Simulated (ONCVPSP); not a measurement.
## Pseudopotential generation for Au: ONCV, PBE, scalar-relativistic.

ONCVPSP 4.0.1 input, shortened (lines: element, Z, core and valence counts, functional; n l f; lmax; l rc ep ncon nbas qcut; lloc lpopt rc5 dvloc0; l nproj debl; icmod fcfact rcfact), PBE, scalar-relativistic:

```
  Au 79.00   12    1        4      upf
    1    0    2.00
    2    0    2.00
    2    1    6.00
    3    0    2.00
    3    1    6.00
    3    2   10.00
    4    0    2.00
    4    1    6.00
    4    2   10.00
    4    3   14.00
    5    0    2.00
    5    1    6.00
    5    2   10.00
    2
    0    1.40    0.06    4    7    5.80
    1    1.45    0.30    4    8    6.10
    2    1.45    0.00    3    6    6.40
    4    3    1.20    0.00
    0    1    3.00
    1    3    1.40
    2    3    1.00
    3    5.50    1.05
```

All-electron outer shells of the reference configuration (PBE, scalar-relativistic, ld1.x):

```
shell  level (eV)  outermost node (bohr)  outermost maximum (bohr)
   5d      -15.33                   0.56                      1.21
```

(1) Does this generation succeed?

Results:

(1) No. ONCVPSP 4.0.1 stopped with "optimize: ERROR ps0norm > uunorm, code will stop": the continuity conditions at rc already need more norm inside rc than the all-electron wave has, so norm conservation cannot be met. It happened in the s channel.

Timing: the ONCVPSP run behind this lasted 0.88 s of wall time on one thread (processor not recorded).
